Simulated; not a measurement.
`B[SiH2]N=C` + HCl → `C=N[SiH2]Cl` + BH₃ at 500 K and 1 bar (cleavage of the Si–B bond).

Isolated molecules relaxed with PBE0-D4/def2-TZVP; ΔE leaves out vibrations. CCSD(T)/CBS adds triple-zeta CCSD(T) − MP2 to the extrapolated MP2 energy (def2 sets, frozen cores). This one scheme is used for every species. Each species was taken in one conformer, which may not be the lowest.

| species | CCSD(T)/CBS energy (Eh) | H − E (kJ/mol) | S (J/(mol·K)) |
| --- | --- | --- | --- |
| `B[SiH2]N=C` | -410.17839 | 219.6 | 386.6 |
| HCl | -460.38127 | 32.5 | 201.9 |
| `C=N[SiH2]Cl` | -844.05696 | 167.3 | 362.6 |
| BH₃ | -26.55200 | 86.8 | 208.8 |

H − E and S are ideal-gas, rigid-rotor, harmonic terms from PBE0-D4/def2-TZVP, for one conformer and one mirror image of each species. 1 Eh = 2625.50 kJ/mol, R = 8.31446 J/(mol·K).

Q: By hand: ΔE, ΔH, ΔS and ΔG.

A: ΔE = (-844.05696) + (-26.55200) − (-410.17839) − (-460.38127) = -0.04930 Eh = -129.4 kJ/mol. Δ(H − E) = 167.3 + 86.8 − 219.6 − 32.5 = 2.0, so ΔH = -127.4 kJ/mol. ΔS = 362.6 + 208.8 − 386.6 − 201.9 = -17.1 J/(mol·K). ΔG = -127.4 − 500 × (-17.1)/1000 = -118.9 kJ/mol.

Q: By hand: the equilibrium constant, and the temperature at which ΔG would vanish if ΔH and ΔS stayed fixed.

A: log₁₀ K = −ΔG/(RT ln 10) = 12.4. ΔG = 0 at ΔH/ΔS = 7450 K, far beyond where these terms or the molecules hold.

ΔH outweighs TΔS. A doubt of 5 kJ/mol in ΔE shifts log₁₀ K by 0.5 here. Other conformers and mirror images would add mixing entropy, several J/(mol·K) or more a flexible species. These are equilibria of isolated gas molecules and say nothing of rates. Largest T1 diagnostic: 0.013 (customary marks: 0.02 for closed shells, 0.045 for open ones).

Wall-clock times of runs on species here (2 to 10 atoms): PBE0-D4/def2-TZVP relaxation (4 runs), 0.65 to 37 s each; PBE0-D4/def2-TZVP vibrational analysis (4 runs), 1.5 s to 2 min each. They ran on 2 threads of AMD EPYC 7B13 or Arm Neoverse V1 (where recorded). Some hosts were shared with other jobs. The program was a development build.
